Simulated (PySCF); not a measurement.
Isomers of C8H10NP.

All values: PBE0/pcSseg-1 (PySCF) at GFN2-xTB geometries, gas phase, one conformer each.

(1) Rank by HOMO–LUMO gap, lowest first.
A. `[CH3:1][c:2]1[cH:3][p:4][cH:5][c:6]([CH:7]2[CH2:8][CH2:9]2)[n:10]1` with C5–C6–C7–C8 -145°
B. `[cH:1]1[cH:2][c:3]([P:4]2[CH2:5][CH2:6][CH2:7]2)[cH:8][cH:9][n:10]1` with C2–C3–P4–C5 55°, C3–P4–C5–C6 81°, P4–C5–C6–C7 19°, C5–C6–C7–P4 -19°, C3–P4–C7–C6 -81°
C. `[cH:1]1[cH:2][cH:3][c:4]([PH:5][CH:6]2[CH2:7][CH2:8]2)[n:9][cH:10]1` with C3–C4–P5–C6 -60°, C4–P5–C6–C7 100°
D. `[CH3:1][c:2]1[n:3][cH:4][cH:5][c:6]([CH:7]2[CH2:8][CH2:9]2)[p:10]1` with C5–C6–C7–C8 -144°
E. `CN=P12C=CC(C=C1)C=C2`
F. `[CH2:1]=[C:2]([CH3:3])[PH:4][c:5]1[cH:6][cH:7][n:8][cH:9][cH:10]1` with C1–C2–P4–C5 117°, C2–P4–C5–C6 126°

(2) Rank by the lowest Hirshfeld charge on any atom, highest value first.
A. `[N:1]#[C:2][CH2:3][CH2:4][P:5]1[CH:6]=[CH:7][CH2:8][CH:9]=[CH:10]1` with C2–C3–C4–P5 -81°, C3–C4–P5–C6 -51°, C4–P5–C6–C7 129°, C6–C7–C8–C9 -27°, C7–C8–C9–C10 27°, C4–P5–C10–C9 -127°
B. `[CH3:1][c:2]1[cH:3][p:4][cH:5][c:6]([CH:7]2[CH2:8][CH2:9]2)[n:10]1` with C5–C6–C7–C8 -145°
C. `[cH:1]1[cH:2][cH:3][c:4]([PH:5][CH:6]2[CH2:7][CH2:8]2)[n:9][cH:10]1` with C3–C4–P5–C6 -60°, C4–P5–C6–C7 100°
D. `CN=P12C=CC(C=C1)C=C2`

(3) Rank by the lowest IAO charge on any atom, lowest value first.
A. `[cH:1]1[cH:2][c:3]([P:4]2[CH2:5][CH2:6][CH2:7]2)[cH:8][cH:9][n:10]1` with C2–C3–P4–C5 55°, C3–P4–C5–C6 81°, P4–C5–C6–C7 19°, C5–C6–C7–P4 -19°, C3–P4–C7–C6 -81°
B. `CN=P12C=CC(C=C1)C=C2`
C. `[cH:1]1[cH:2][cH:3][c:4]([PH:5][CH:6]2[CH2:7][CH2:8]2)[n:9][cH:10]1` with C3–C4–P5–C6 -60°, C4–P5–C6–C7 100°
D. `[CH2:1]=[CH:2][C:3]1=[C:4]([CH3:5])[P:6]1[CH2:7][CH2:8][C:9]#[N:10]` with C1–C2–C3–C4 180°, C4–P6–C7–C8 10°, P6–C7–C8–C9 72°

Results:

(1) E (4.88 eV), D (5.18 eV), A (5.33 eV), B (5.70 eV), C (5.85 eV), F (6.06 eV).

(2) B (-0.131 e), C (-0.160 e), A (-0.234 e), D (-0.322 e).

(3) B (-0.801 e), D (-0.452 e), A (-0.428 e), C (-0.322 e).

All values together:

```tsv
SMILES	μ (D)	HOMO (eV)	LUMO (eV)	lowest IAO charge (e)	highest IAO charge (e)	lowest Hirshfeld charge (e)	highest Hirshfeld charge (e)
Cc1pccnc1C1CC1	0.93	-7.16	-1.84	-0.422 (C)	+0.396 (P)	-0.131 (N)	+0.112 (P)
Cc1cpc(C2CC2)cn1	0.89	-6.97	-1.90	-0.433 (C)	+0.372 (P)	-0.155 (N)	+0.125 (P)
C=C(C)Pc1ccccn1	2.50	-6.60	-0.96	-0.431 (C)	+0.381 (P)	-0.135 (N)	+0.117 (P)
c1cc(P2CCC2)ccn1	2.59	-6.65	-0.94	-0.428 (C)	+0.478 (P)	-0.168 (N)	+0.151 (P)
Cc1nccc(C2CC2)p1	2.08	-6.87	-1.69	-0.431 (C)	+0.245 (P)	-0.158 (N)	+0.077 (P)
C=C(C)Pc1ccncc1	2.32	-7.06	-1.00	-0.423 (C)	+0.373 (P)	-0.167 (N)	+0.126 (P)
Cc1cpcc(C2CC2)n1	0.34	-7.18	-1.84	-0.435 (C)	+0.429 (P)	-0.131 (N)	+0.119 (P)
c1ccc(PC2CC2)nc1	2.57	-6.68	-0.83	-0.322 (C)	+0.363 (P)	-0.160 (N)	+0.117 (P)
C=CC1=C(C)P1CCC#N	2.73	-6.35	-1.16	-0.452 (C)	+0.386 (P)	-0.229 (N)	+0.089 (P)
N#CCCP1C=CCC=C1	3.44	-6.45	-0.39	-0.434 (C)	+0.535 (P)	-0.234 (N)	+0.155 (P)
CN=P12C=CC(C=C1)C=C2	3.61	-5.89	-1.01	-0.801 (N)	+1.321 (P)	-0.322 (N)	+0.384 (P)
Cc1ccnc(C2CC2)p1	1.46	-6.81	-1.58	-0.424 (C)	+0.271 (P)	-0.137 (N)	+0.062 (P)
```

Conformers: `[CH3:1][c:2]1[p:3][cH:4][cH:5][n:6][c:7]1[CH:8]1[CH2:9][CH2:10]1` with N6–C7–C8–C9 -33°; `[CH3:1][c:2]1[cH:3][p:4][c:5]([CH:6]2[CH2:7][CH2:8]2)[cH:9][n:10]1` with P4–C5–C6–C7 35°; `[CH2:1]=[C:2]([CH3:3])[PH:4][c:5]1[cH:6][cH:7][cH:8][cH:9][n:10]1` with C1–C2–P4–C5 -100°, C2–P4–C5–C6 124°; `[cH:1]1[cH:2][c:3]([P:4]2[CH2:5][CH2:6][CH2:7]2)[cH:8][cH:9][n:10]1` with C2–C3–P4–C5 55°, C3–P4–C5–C6 81°, P4–C5–C6–C7 19°, C5–C6–C7–P4 -19°, C3–P4–C7–C6 -81°; `[CH3:1][c:2]1[n:3][cH:4][cH:5][c:6]([CH:7]2[CH2:8][CH2:9]2)[p:10]1` with C5–C6–C7–C8 -144°; `[CH2:1]=[C:2]([CH3:3])[PH:4][c:5]1[cH:6][cH:7][n:8][cH:9][cH:10]1` with C1–C2–P4–C5 117°, C2–P4–C5–C6 126°; `[CH3:1][c:2]1[cH:3][p:4][cH:5][c:6]([CH:7]2[CH2:8][CH2:9]2)[n:10]1` with C5–C6–C7–C8 -145°; `[cH:1]1[cH:2][cH:3][c:4]([PH:5][CH:6]2[CH2:7][CH2:8]2)[n:9][cH:10]1` with C3–C4–P5–C6 -60°, C4–P5–C6–C7 100°; `[CH2:1]=[CH:2][C:3]1=[C:4]([CH3:5])[P:6]1[CH2:7][CH2:8][C:9]#[N:10]` with C1–C2–C3–C4 180°, C4–P6–C7–C8 10°, P6–C7–C8–C9 72°; `[N:1]#[C:2][CH2:3][CH2:4][P:5]1[CH:6]=[CH:7][CH2:8][CH:9]=[CH:10]1` with C2–C3–C4–P5 -81°, C3–C4–P5–C6 -51°, C4–P5–C6–C7 129°, C6–C7–C8–C9 -27°, C7–C8–C9–C10 27°, C4–P5–C10–C9 -127°; `[CH3:1][c:2]1[cH:3][cH:4][n:5][c:6]([CH:7]2[CH2:8][CH2:9]2)[p:10]1` with N5–C6–C7–C8 34°.

Run times: 12 timed runs behind this (PBE0/pcSseg-1 NMR shielding; inputs of 20 atoms) took 37 s to 2.5 min of wall time each (median 62 s), on one thread of various Arm Neoverse processors (where recorded). Some hosts were shared, so the times are rough.
